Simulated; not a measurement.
All-electron atom: Po34+ in [Kr] 4d10 4f4. Calculated with a radial shooting solver on a logarithmic mesh with Libxc functionals: Dirac Kohn-Sham, XLYP, spin-unpolarised, spherical densities, point nucleus; open shells fill j = l - 1/2 first.

Radial electron density D(r) = 4 pi r^2 rho(r):

| r (bohr) | D(r) (e/bohr) |
|---|---|
| 0.001999 | 36.46 |
| 0.002272 | 42.61 |
| 0.002562 | 49.05 |
| 0.002888 | 56.10 |
| 0.003256 | 63.72 |
| 0.003672 | 71.82 |
| 0.00414 | 80.23 |
| 0.004668 | 88.77 |
| 0.005305 | 97.69 |
| 0.005981 | 105.5 |
| 0.006744 | 112.5 |
| 0.007604 | 118.2 |
| 0.008573 | 122.2 |
| 0.009666 | 124.4 |
| 0.0109 | 124.5 |
| 0.01239 | 122.6 |
| 0.01397 | 119.3 |
| 0.01575 | 115.4 |
| 0.01775 | 111.9 |
| 0.02002 | 110.0 |
| 0.02257 | 110.9 |
| 0.02545 | 115.3 |
| 0.02892 | 123.9 |
| 0.03261 | 134.5 |
| 0.03677 | 145.6 |
| 0.04146 | 154.6 |
| 0.04674 | 158.9 |
| 0.0527 | 157.2 |
| 0.05942 | 149.9 |
| 0.06753 | 139.0 |
| 0.07614 | 130.2 |
| 0.08585 | 127.1 |
| 0.0968 | 131.1 |
| 0.1091 | 139.8 |
| 0.1231 | 147.3 |
| 0.1387 | 147.0 |
| 0.1577 | 133.9 |
| 0.1778 | 112.4 |
| 0.2005 | 89.78 |
| 0.226 | 74.74 |
| 0.2548 | 71.28 |
| 0.2873 | 76.12 |
| 0.324 | 81.00 |
| 0.3682 | 77.83 |
| 0.4151 | 64.90 |
| 0.4681 | 46.22 |
| 0.5278 | 27.80 |
| 0.595 | 13.98 |
| 0.6709 | 5.804 |
| 0.7564 | 1.961 |
| 0.8597 | 0.4829 |
| 0.9694 | 0.1012 |
| 1.093 | 0.01631 |
| 1.232 | 0.001928 |

D(r) has 4 maxima, at r = 0.0103, 0.0479, 0.130, 0.334 bohr, and minima at 0.0205, 0.0852, 0.249 bohr, inside which lie 2.04, 11.06, 29.71 electrons.

The calculation behind this took 0.18 s (wall time) on one thread of Arm Neoverse N1. The host was shared with other jobs, which can slow a run.
